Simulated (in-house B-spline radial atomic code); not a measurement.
Inner levels of dubnium as electrons are removed. A shift is the extra binding of the orbital against the neutral atom ([Rn] 5f14 6d3/2(3) 7s2). The density at the nucleus is averaged over the nuclear charge. Computed with a B-spline radial code for spherical atoms: Dirac-Hartree-Fock, jj configuration that fills j = l - 1/2 first, finite nuclei.

For ions that NIST doesn't list, the configuration is carried over from the isoelectronic series.

A number in brackets counts the electrons of a j subshell.

| ion | configuration | shift of 2p3/2 (eV) | shift of 3p3/2 (eV) | shift of 3d5/2 (eV) | radius of 2p3/2 (bohr) | radius of 3p3/2 (bohr) | radius of 3d5/2 (bohr) | Σ<r²> (bohr²) | change of density at nucleus (bohr⁻³) |
| --- | --- | --- | --- | --- | --- | --- | --- | --- | --- |
| Db47+ | [Kr] 4d10 4f5/2(6) 4f7/2(6) | 1924.46 | 1867 | 1874.86 | 0.048087 | 0.13215 | 0.11912 | 2.8276 | -51705.2 |
| Db48+ | [Kr] 4d10 4f5/2(6) 4f7/2(5) | 2022.39 | 1963.27 | 1970.99 | 0.048088 | 0.13207 | 0.11902 | 2.7179 | -50086.3 |
| Db49+ | [Kr] 4d10 4f5/2(6) 4f7/2(4) | 2121.76 | 2060.8 | 2068.42 | 0.04809 | 0.13199 | 0.11892 | 2.6114 | -48418.5 |
| Db50+ | [Kr] 4d10 4f5/2(6) 4f7/2(3) | 2222.58 | 2159.6 | 2167.13 | 0.048091 | 0.13191 | 0.11882 | 2.5079 | -46702.1 |
| Db51+ | [Kr] 4d10 4f5/2(6) 4f7/2(2) | ? | ? | ? | ? | ? | ? | ? | ? |
| Db52+ | [Kr] 4d10 4f5/2(6) 4f7/2(1) | ? | ? | ? | ? | ? | ? | ? | ? |
| Db53+ | [Kr] 4d10 4f5/2(6) | 2533.62 | 2463.48 | 2470.89 | 0.048095 | 0.13165 | 0.11849 | 2.2144 | -41259.6 |

Problem. Fill in the row of Db51+.

Solution. shift of 2p3/2 (eV): 2324.82; shift of 3p3/2 (eV): 2259.65; shift of 3d5/2 (eV): 2267.12; radius of 2p3/2 (bohr): 0.048092; radius of 3p3/2 (bohr): 0.13183; radius of 3d5/2 (bohr): 0.11872; Σ<r²> (bohr²): 2.4073; change of density at nucleus (bohr⁻³): -44936.7.

Problem. Fill in the row of Db52+.

Solution. shift of 2p3/2 (eV): 2428.5; shift of 3p3/2 (eV): 2360.94; shift of 3d5/2 (eV): 2368.37; radius of 2p3/2 (bohr): 0.048094; radius of 3p3/2 (bohr): 0.13174; radius of 3d5/2 (bohr): 0.11861; Σ<r²> (bohr²): 2.3095; change of density at nucleus (bohr⁻³): -43122.6.

Run times: 8 timed runs behind this needed 0.41 to 1.7 s of wall time each (median 0.81 s), on one thread (processor not recorded).
